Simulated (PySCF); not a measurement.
## Computed vibrations of [Tl(NC)2]−

[Tl(NC)2]− (singlet). PySCF 2.14.0, RKS B3LYP, Tl def2-SVP with ECP60, N def2-SVP, C def2-SVP; non-relativistic Hamiltonian with scalar-relativistic core potentials where named; density fitting; no spin-orbit coupling. Central differences of gradients.

```xyz
5

Tl    0.0000    0.0000   -0.3648
N     1.8335    0.0000    1.2313
C     2.9247    0.0000    1.6789
N    -1.8335    0.0000    1.2313
C    -2.9247    0.0000    1.6789
```

Run from Python with OMP_NUM_THREADS=2. Where DIIS fails, smearing, a level shift and second-order steps follow.
It took 20 s on 2 threads of Arm Neoverse V2, on a shared host.

**Question.** What are the harmonic wavenumbers and infrared intensities?

**Answer.** Modes are labelled in C2v; negative numbers are unstable modes, those under 60 cm⁻¹ near the noise; a finer grid moves soft modes by up to 10 cm⁻¹.
| cm⁻¹ | km/mol | symmetry |
| --- | --- | --- |
| 50 | 17.8 | a1 |
| 76 | 5.4 | b1 |
| 84 | 0.0 | a2 |
| 95 | 0.7 | b2 |
| 138 | 3.8 | a1 |
| 249 | 160.5 | b2 |
| 275 | 85.1 | a1 |
| 2164 | 248.7 | b2 |
| 2167 | 80.8 | a1 |

**Question.** Is this a minimum?

**Answer.** Yes, within the noise of the softest modes. Ideal gas at 298.15 K and 1 bar: S = 383.5 J/(mol K), Cp = 88.8 J/(mol K), H − H(0 K) = 22.3 kJ/mol (rigid rotor, harmonic modes, spin degeneracy alone; the modes under 60 cm⁻¹ make these uncertain).
